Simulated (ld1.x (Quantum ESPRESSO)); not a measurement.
## cerium (Ce): RRKJ pseudisation with LDA (PZ), scalar-relativistic reference atom.

* Element: cerium (Ce)
* Generator: ld1.x (Quantum ESPRESSO) 7.5
* Type: norm-conserving RRKJ (Kleinman–Bylander form)
* Functional: LDA (PZ)
* Relativity: scalar-relativistic
* Frozen core: [Kr] 4d10
* Valence charge: 12
* Reference configuration: 4f1 5s2 5p6 5d1.5 6s1.5 6p0
* Partial waves: 5p (bound): rc 2.80 bohr; 5d (bound): rc 2.45 bohr; 4f (bound): rc 1.50 bohr; 5s (bound): rc 2.00 bohr
* Local potential: the s channel
* Core correction: a·sin(br)/r model core inside 0.80 bohr
* rho0: 0.001

Occupied shells without a wave of their own: 6s. They enter only through the test configuration that unscreens the potential, and ld1.x also counts them in the model core charge.

All-electron outer shells of the reference configuration (LDA (PZ), scalar-relativistic, ld1.x):

```tsv
shell	level (eV)	outermost node (bohr)	outermost maximum (bohr)
4p	-209.78	0.33	0.62
4d	-109.59	0.31	0.66
5s	-39.90	0.75	1.37
5p	-22.53	0.81	1.55
4f	-4.78	–	0.71
6s	-3.62	1.82	3.72
5d	-2.69	0.92	2.20
6p	-1.27	2.17	5.03
```

Results:

```json
{
 "Cutoffs needed": "90 Ry and 120 Ry (the cutoffs (Ry, on a coarse ladder) from which the occupation-weighted sum of valence levels, in a spherical-Bessel basis at the reference potential, stays within 10 and 1 mRy of its value at 400 Ry)",
 "Ghost test": "no extra level below or beside the all-electron valence levels (p, d, f, s tested) (spherical-Bessel basis up to 400 Ry, 20 bohr box)",
 "Largest excitation error": "-1101 meV (all-electron minus pseudo) for 4f1 5s2 5p6 5d1 6s0 6p0, out of 7 test configurations"
}
```

ld1.x takes every shell without a wave as core, so the model core holds the 6s electrons as well and exchange and correlation see them twice. This cancels in the reference configuration, but the file is broken for other ones, and its errors say nothing about a proper core correction.

Generation and tests took about 5.3 s on one core of a shared server CPU.
